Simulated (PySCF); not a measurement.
# Steps of a relaxation of [Tb(MeCOO)]2+

[Tb(MeCOO)]2+ (singlet in the valence; each metal's 4f electrons, 8 of them, lie in its core potential, out of spins and levels). PySCF 2.14.0, RKS PBE, Tb lcecp-1-SVP with ECP54, O def2-SVP, C def2-SVP, H def2-SVP; non-relativistic Hamiltonian with scalar-relativistic core potentials where named; density fitting; no spin-orbit coupling. Origin of the start: template. Columns: position (Å) and force (eV/Å). Energies are counted from the last step; some of the 7 steps are shown. Forces carry noise of the integration grid, about 0.01 to 0.03 eV/Å.

Run from Python with OMP_NUM_THREADS=2. Where DIIS fails, smearing, a level shift and second-order steps follow.
It took 38 s on 2 threads of Arm Neoverse V1, on a shared host, from the converged density of the start.

```xyz
8
step 0  E = 1.240 eV
Tb    0.0000    0.0000   -0.7831     0.02    0.00    4.13
O     1.1000    0.0000    1.4173     0.76    0.00   -3.44
O    -1.1000    0.0000    1.4173    -0.70    0.00   -3.38
C     0.0000    0.0000    2.0473     0.01    0.00    3.32
C     0.0000    0.0000    3.5573    -0.55    0.00   -1.32
H    -1.0277    0.0000    3.9206    -0.53    0.00    0.19
H     0.5138   -0.8900    3.9206     0.50   -0.51    0.24
H     0.5138    0.8900    3.9206     0.50    0.51    0.24
```

```xyz
8
step 2  E = 0.092 eV
Tb    0.0082    0.0000   -0.5185     0.01    0.00    0.12
O     1.0868    0.0000    1.2895    -0.25    0.00    1.27
O    -1.0916    0.0000    1.2803     0.26    0.00    1.19
C    -0.0078    0.0000    2.0829    -0.08    0.00   -2.68
C    -0.0317    0.0000    3.5240     0.21    0.00    0.67
H    -1.0715    0.0000    3.9272     0.27    0.00   -0.16
H     0.5537   -0.8886    3.9164    -0.21    0.35   -0.21
H     0.5537    0.8886    3.9164    -0.21   -0.35   -0.21
```

```xyz
8
step 4  E = 0.000 eV
Tb    0.0146    0.0000   -0.4853     0.01    0.00   -0.03
O     1.0942    0.0000    1.3332    -0.02    0.00    0.01
O    -1.1052    0.0000    1.3137     0.04    0.00    0.00
C    -0.0141    0.0000    2.0563    -0.03    0.00    0.10
C    -0.0298    0.0000    3.5144     0.00    0.00   -0.06
H    -1.0614    0.0000    3.9101     0.01    0.00    0.01
H     0.5507   -0.8783    3.8878     0.00   -0.01   -0.01
H     0.5507    0.8783    3.8878     0.00    0.01   -0.01
```

**Question.** Where does the relaxation end?

**Answer.** It converges at step 6 in Cs:
```xyz
8
step 6  E = 0
Tb    0.0186    0.0000   -0.4857
O     1.0919    0.0000    1.3363
O    -1.1051    0.0000    1.3123
C    -0.0171    0.0000    2.0585
C    -0.0308    0.0000    3.5140
H    -1.0601    0.0000    3.9157
H     0.5512   -0.8793    3.8835
H     0.5512    0.8793    3.8835
```

**Question.** How did the contacts change?

**Answer.** 
```csv
contact,start (Å),end (Å)
Tb1–O2 (MeCOO),2.460,2.115
```


An lcecp potential fixes the number of 4f electrons, so in runs with it no electron can move into or out of that shell.
